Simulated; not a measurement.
`C/C(F)=[CH]/[GeH3]` + `[GeH3][SeH]` → `[GeH3][Se][GeH3]` + `C=C(C)F` at 500 K and 1 bar (ligand exchange at a Ge–C bond).

Program: an electronic-structure code. Geometries: PBE0-D4/def2-TZVP. ΔE: electronic, gas phase. CCSD(T)/CBS is the MP2 limit (def2-TZVPP, def2-QZVPP) plus CCSD(T) − MP2 in def2-TZVPP, frozen cores. For Ge, Se outer-core shells are correlated without core-valence functions, which leaves a few kJ/mol of doubt a bond. Scalar relativity is left out up to krypton.

| species | CCSD(T)/CBS energy (Eh) | H − E (kJ/mol) | S (J/(mol·K)) |
| --- | --- | --- | --- |
| `C/C(F)=[CH]/[GeH3]` | -2294.24476 | 274.5 | 427.5 |
| `[GeH3][SeH]` | -4479.23116 | 112.4 | 340.9 |
| `[GeH3][Se][GeH3]` | -6556.56757 | 172.0 | 434.9 |
| `C=C(C)F` | -216.93493 | 222.3 | 328.8 |

H − E and S are ideal-gas, rigid-rotor, harmonic terms from PBE0-D4/def2-TZVP. 1 Eh = 2625.50 kJ/mol, R = 8.31446 J/(mol·K).

**Question.** By hand: ΔE, ΔH, ΔS and ΔG.

**Answer.** ΔE = (-6556.56757) + (-216.93493) − (-2294.24476) − (-4479.23116) = -0.02658 Eh = -69.8 kJ/mol. Δ(H − E) = 172.0 + 222.3 − 274.5 − 112.4 = 7.4, so ΔH = -62.4 kJ/mol. ΔS = 434.9 + 328.8 − 427.5 − 340.9 = -4.7 J/(mol·K). ΔG = -62.4 − 500 × (-4.7)/1000 = -60.0 kJ/mol.

**Question.** By hand: the equilibrium constant, and the temperature at which ΔG would vanish if ΔH and ΔS stayed fixed.

**Answer.** log₁₀ K = −ΔG/(RT ln 10) = 6.3. ΔG = 0 at ΔH/ΔS = 13277 K, far beyond where these terms or the molecules hold.

The number of gas molecules stays the same, so ΔS is small and ΔH decides. A doubt of 5 kJ/mol in ΔE shifts log₁₀ K by 0.5 here. Modes under 60 cm⁻¹, often nearly free rotors, make the harmonic entropy too high. These are equilibria of isolated gas molecules and say nothing of rates. Largest T1 diagnostic: 0.012 (customary marks: 0.02 for closed shells, 0.045 for open ones).

Wall times of runs on species here (6 to 12 atoms): PBE0-D4/def2-TZVPP single point (4 runs), 1.4 to 3.9 s each; PBE0-D4/def2-TZVP relaxation (4 runs), 11 s to 2.2 min each; MP2/def2-QZVPP single point (4 runs), 9.5 to 35 s each; PBE0-D4/def2-TZVP vibrational analysis (4 runs), 53 s to 3.8 min each; CCSD(T)/def2-TZVPP single point (4 runs), 31 s to 6.5 min each. They ran on 4 threads of various Arm Neoverse processors. The hosts were shared with other jobs. The program was a development build.
